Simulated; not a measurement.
Species: C2Si, net charge 0, singlet state. 
Structure (B3LYP-D3(BJ)/def2-TZVP minimum search):
SMILES: [Si]1[C][C]1
```xyz
3

Si    -0.0008    -0.0239    -0.7996
C      0.6312     0.0263     0.9323
C     -0.6292     0.0295     0.9335
```

Basis-set convergence of Hartree-Fock and CCSD(T) correlation energies (hartree) with the program. Frozen core in correlated methods unless marked; unrestricted references for open shells; no spin-orbit coupling. Non-relativistic.

In all three bases the restricted Hartree-Fock reference is not the lowest determinant (it is unstable towards a spin-broken, unrestricted one); all energies below are for the restricted reference. 

```tsv
basis	functions	E(HF)	E(corr, CCSD(T))
cc-pV(D+d)Z	51	-364.50705	-0.34906
cc-pV(T+d)Z	99	-364.53620	-0.41305
cc-pV(Q+d)Z	174	-364.54368	-0.43396
```

Q: Extrapolate the correlation energy of the two largest sets (X = 3 and 4) as X^-3.

A: E(corr) = (64·(-0.43396) - 27·(-0.41305))/37 = -0.4492 Eh, an estimate of the basis-set limit. The largest set recovers 96.6 % of it.
